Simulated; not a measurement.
Results of a calculation; reference values are marked as such.
Question: Coulomb parameter of the 3d shell of neutral iron in the model configuration [Ar] 3d5 4s2 4p1, as a second difference U = [E(n + 0.5) + E(n - 0.5) - 2 E(n)] / (0.5)^2 with all orbitals relaxed. "Bare": the charge of the atom changes with n. "Screened": the 4p shell takes up the change at fixed total charge, which measures U(3d,3d) + U(4p,4p) - 2 U(3d,4p). Code: a radial shooting solver on a logarithmic mesh with Libxc functionals. Model: scalar-relativistic Kohn-Sham, LDA (Slater exchange, Perdew-Wang correlation), spin-unpolarised, spherical densities, finite nucleus; Fermi nuclear charge, rms radius 3.7377 fm. Estimate both.

Answer: U(bare) = 13.321 eV, U(screened by 4p) = 5.776 eV, against the Slater integral F0(3d,3d) = 24.441 eV with frozen orbitals. The step up makes a negative ion, whose loosely bound charge lowers the bare value.

Time and hardware: 5 timed runs behind this took 0.11 to 0.12 s of wall time each (median 0.11 s), on one thread (processor not recorded).
